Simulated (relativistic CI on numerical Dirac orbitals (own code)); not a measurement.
## Electric-dipole lines of Fr6+

Computed by Dirac-Coulomb-Breit CI, orbitals from a KLI potential per configuration, QED by a radiative potential, unscaled Slater integrals (own radial code, finite nucleus).

Configurations in the expansion (outside the closed core [Xe] 4f14): 5d¹⁰6s²6p, 5d¹⁰6s6p², 5d¹⁰6s²6d, 5d¹⁰6p³, 5d¹⁰6s²5f, 5d¹⁰6s6p6d, 5d¹⁰6s²6f, 5d¹⁰6s²7s, 5d¹⁰6s²7p, 5d¹⁰6s²6g, 5d¹⁰6s6p6f, 5d¹⁰6s6p5f, 5d¹⁰6s²7d, 5d¹⁰6s5f², 5d¹⁰6p²5f, 5d¹⁰6s²8s, 5d¹⁰6s6p6g, 5d⁹6s²6p5f, 5d¹⁰6s6p7s, 5d¹⁰6p²6d, 5d¹⁰6s²5g, 5d¹⁰6s²8p, 5d¹⁰6s6d², 5d¹⁰6s6p7p, 5d¹⁰6s²8d, 5d⁹6s²6p², 5d⁹6s²6p5g, 5d¹⁰6p5f6d, 5d¹⁰6p²6f, 5d¹⁰6s5f6f, 5d¹⁰6p5f², 5d¹⁰5f²6d, 5d¹⁰5f³, 5d¹⁰5f²6f, 5d¹⁰5f²7s, 5d¹⁰6p6d², 5d¹⁰6d³, 5d¹⁰5f6d², 5d¹⁰6d²6f, 5d¹⁰6d²7s, 5d¹⁰6s5f6d, 5d¹⁰6p6f², 5d¹⁰6d6f², 5d¹⁰5f6f², 5d¹⁰6f³, 5d¹⁰6f²7s. Double excitations out of closed p, d and f shells are left out; levels of such configurations are missing from the list, as are those of other unlisted configurations, and high levels can miss mixing partners. These lack a partner that the ground configuration has and come out too high: 5d⁹6s²6p5f, 5d⁹6s²6p², 5d⁹6s²6p5g, 5d¹⁰6s²7p, 5d¹⁰6s²6g.

```
λ vac (Å)                   Lower                     Upper   A (s⁻¹)        gf  Branching (%)
   434.72    5d¹⁰6s²5f ²F°5/2 [8]      5d¹⁰6s²5g ²G7/2 [84]  3.01e+10  6.81e+00           92.9
   437.69    5d¹⁰6s²5f ²F°7/2 [9]      5d¹⁰6s²5g ²G9/2 [83]  3.13e+10  8.98e+00           96.9
   438.16     5d¹⁰6s6p² ⁴P1/2 [3]    5d¹⁰6s6p6d ⁴D°3/2 [32]  2.96e+10  3.41e+00           89.6
   450.61     5d¹⁰6s6p² ⁴P5/2 [5]    5d¹⁰6s6p6d ⁴D°5/2 [52]  2.22e+10  4.05e+00           65.9
   452.07     5d¹⁰6s6p² ⁴P5/2 [5]    5d¹⁰6s6p6d ⁴D°7/2 [51]  2.34e+10  5.74e+00           91.6
   454.07    5d¹⁰6s²6p ²P°1/2 [1]      5d¹⁰6s²6d ²D3/2 [11]  2.44e+10  3.01e+00          100.0
   495.88    5d¹⁰6s²6d ²D3/2 [11]    5d¹⁰6s6p6d ²F°5/2 [76]  4.27e+10  9.45e+00           69.3
   508.66    5d¹⁰6s6p² ²P3/2 [14]       5d¹⁰6p³ ²P°3/2 [87]  3.78e+10  5.86e+00           74.9
   517.42    5d¹⁰6s6p² ⁴P5/2 [10]    5d¹⁰6s6p6d ²F°7/2 [66]  1.78e+10  5.70e+00           76.7
   525.84    5d¹⁰6s²6p ²P°3/2 [2]      5d¹⁰6s6p² ²P3/2 [14]  2.16e+10  3.58e+00           98.7
   527.98    5d¹⁰6s²6d ²D5/2 [12]    5d¹⁰6s6p6d ²F°7/2 [77]  4.44e+10  1.48e+01           93.4
   531.59    5d¹⁰6s6p² ²P3/2 [14]    5d¹⁰6s6p6d ²D°5/2 [82]  3.45e+10  8.77e+00           63.7
   535.59    5d¹⁰6s6p² ⁴P5/2 [10]    5d¹⁰6s6p6d ²D°5/2 [64]  2.06e+10  5.31e+00           88.8
   541.34     5d¹⁰6s6p² ²P1/2 [7]       5d¹⁰6p³ ²D°3/2 [46]  2.01e+10  3.52e+00           49.1
   543.32    5d¹⁰6s²5f ²F°5/2 [8]     5d¹⁰6s6p5f ²F5/2 [61]  1.41e+10  3.74e+00           93.7
   543.44    5d¹⁰6s²5f ²F°7/2 [9]     5d¹⁰6s6p5f ²F7/2 [62]  1.54e+10  5.45e+00           99.2
   545.45     5d¹⁰6s6p² ²D3/2 [6]    5d¹⁰6s6p6d ²F°5/2 [40]  1.36e+10  3.63e+00           83.6
   555.47    5d¹⁰6s²6p ²P°3/2 [2]      5d¹⁰6s²6d ²D5/2 [12]  1.84e+10  5.10e+00           99.9
   560.96  5d¹⁰6s6p6d ²F°7/2 [77]    5d¹⁰6s6p6f ²G9/2 [301]  5.37e+10  2.53e+01            n/a
   564.19  5d¹⁰6s6p5f ⁴G11/2 [37]  5d¹⁰6s5f6d ⁴H°13/2 [200]  1.59e+10  1.06e+01           99.9
```

Terms are leading LS components. Brackets give the number of a level in order of energy, since labels repeat. The list gives strong lines, with weight on those to low levels, without lines whose two gauges differ by over a factor of 2.5, among the lowest 369 of 1743 levels, so that lines to higher ones, which can be the strongest, are missing. Levels whose partners in the same complex of configurations lie outside the list can be far off, and so can their lines. Rates are taken at the computed energies, electric ones in the length gauge.

At this charge configurations can still be misplaced by up to about 7 % of their energy. Levels and lines within the n = 5 or 6 shells can be off by up to 10 % or somewhat more, and those that change n by about 2 %, since core polarisation is missing. Levels that differ in their count of f electrons can be misplaced by several ten thousand cm⁻¹, since the correlation energy of f electrons is missing or only estimated; rates across such gaps can be off by orders of magnitude.

LS names give the leading component of a level, which can be under half, so a name can repeat, a term be missing and a line seem to break the LS rules.

The run behind this needed 6.4 s of wall time on one thread of AMD EPYC 7R43 (Zen 3). The host was shared with other jobs.
